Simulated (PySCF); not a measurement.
Radial density of Bk²⁺ (berkelium, charge +2)

r2SCAN, [Rn] 5f8 7p1, one real determinant (an excited configuration). Calculation: PySCF 2.14, in cc-pVDZ-X2C; the spin-free X2C one-electron Hamiltonian (Gaussian nucleus).

```csv
r (bohr),4πr²ρ (e/bohr),4πr²(ρα − ρβ)
0.0110,135.6,0.0031
0.0185,128.0,0.0074
0.0312,183.3,0.0098
0.0525,171.3,0.0098
0.0883,170.6,0.1816
0.148,149.3,1.0145
0.250,136.5,1.4537
0.420,66.81,0.0994
0.706,42.84,4.9727
1.19,17.58,4.9232
2.00,4.644,0.8201
3.36,0.5038,0.3599
5.65,0.1145,0.1141
9.51,0.001782,0.0018
```

Densities and radii are taken from the X2C orbitals without a picture-change correction, which distorts them close to the nucleus.

⟨L²⟩ = 14.03 against 20 for a pure G term, so this real determinant mixes terms. Spin-orbit coupling, absent here, splits the open shell strongly.
